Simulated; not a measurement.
The numbers below are computed, except where a source is named.
Neutral rutherfordium, configuration [Rn] 5f14 6d4 (not the ground configuration).

Code: a radial shooting solver on a logarithmic mesh with Libxc functionals. Model: scalar-relativistic Kohn-Sham, r2SCAN, spin-unpolarised, spherical densities, finite nucleus; meta-GGA in the generalised Kohn-Sham scheme; Fermi nuclear charge, rms radius 5.95 fm (estimated from 0.836 A^(1/3) + 0.57 fm).

Energy parts (eV):
part                       energy
total                 -1046695.15
kinetic                1309224.23
electron-nucleus      -2721788.01
Hartree                 381994.30
exchange-correlation    -16125.67

Orbitals (lengths in bohr, moments of r in powers of bohr; <r^-3> diverges for s and p1/2; r(max) is where P^2 peaks):
1s: occ. 2; eigenvalue (eV) -157807.7; r(max) 0.006350
2s: occ. 2; eigenvalue (eV) -31051.15; r(max) 0.03946
2p: occ. 6; eigenvalue (eV) -24463.17; r(max) 0.03520; <r^-3> 81720
3s: occ. 2; eigenvalue (eV) -8154.052; r(max) 0.1129
3p: occ. 6; eigenvalue (eV) -6369.276; r(max) 0.1190; <r^-3> 20870
3d: occ. 10; eigenvalue (eV) -5105.860; r(max) 0.09809; <r^-3> 2027
4s: occ. 2; eigenvalue (eV) -2230.705; r(max) 0.2502
4p: occ. 6; eigenvalue (eV) -1649.679; r(max) 0.2737; <r^-3> 5853
4d: occ. 10; eigenvalue (eV) -1165.758; r(max) 0.2762; <r^-3> 530.8
4f: occ. 14; eigenvalue (eV) -689.9958; r(max) 0.2353; <r^-3> 123.2
5s: occ. 2; eigenvalue (eV) -528.4437; r(max) 0.5064
5p: occ. 6; eigenvalue (eV) -341.1638; r(max) 0.5701; <r^-3> 1540
5d: occ. 10; eigenvalue (eV) -171.7512; r(max) 0.6317; <r^-3> 119.7
6s: occ. 2; eigenvalue (eV) -77.5281; r(max) 1.049
6p: occ. 6; eigenvalue (eV) -33.4226; r(max) 1.284; <r^-3> 236.9
5f: occ. 14; eigenvalue (eV) -16.7823; r(max) 0.7397; <r^-3> 16.39
6d: occ. 4; eigenvalue (eV) -1.6034; r(max) 1.969; <r^-3> 5.133

The highest occupied level is 6d at -1.603 eV. Summed over all electrons, <r^2> = 92.52 bohr^2, which gives a Langevin (diamagnetic) susceptibility term of -73.3 x 10^-6 cm^3/mol. The density falls to 0.001 e/bohr^3 at r = 4.99 bohr. The electron density at the nucleus is 1.95e+07 e/bohr^3 (large components only).

The run behind this took 0.23 s of wall time on one thread (processor not recorded).
